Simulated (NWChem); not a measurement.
|  | SMILES | formula | geometry optimised at |
|---|---|---|---|
| A | F[SiH](F)NC | CH5F2NSi | PBE-D3(BJ)/def2-SVP |
| B | C1(=CCC1)Cl | C4H5Cl | B3LYP/6-31G* (spherical d) |
| C | CCN[SiH3] | C2H9NSi | PBE-D3(BJ)/def2-SVP |
| D | C[SiH](N)Br | CH6BrNSi | PBE0/def2-SVP |

Rank by solvation free energy in water, lowest first, as NWChem gives it at M05-2X/6-31G* with SMD on gas-phase geometries. Flexible species stand in one conformer each, which need not be the lowest.

D (-3.3 kcal/mol), A (-1.1 kcal/mol), B (-0.4 kcal/mol), C (0.5 kcal/mol)
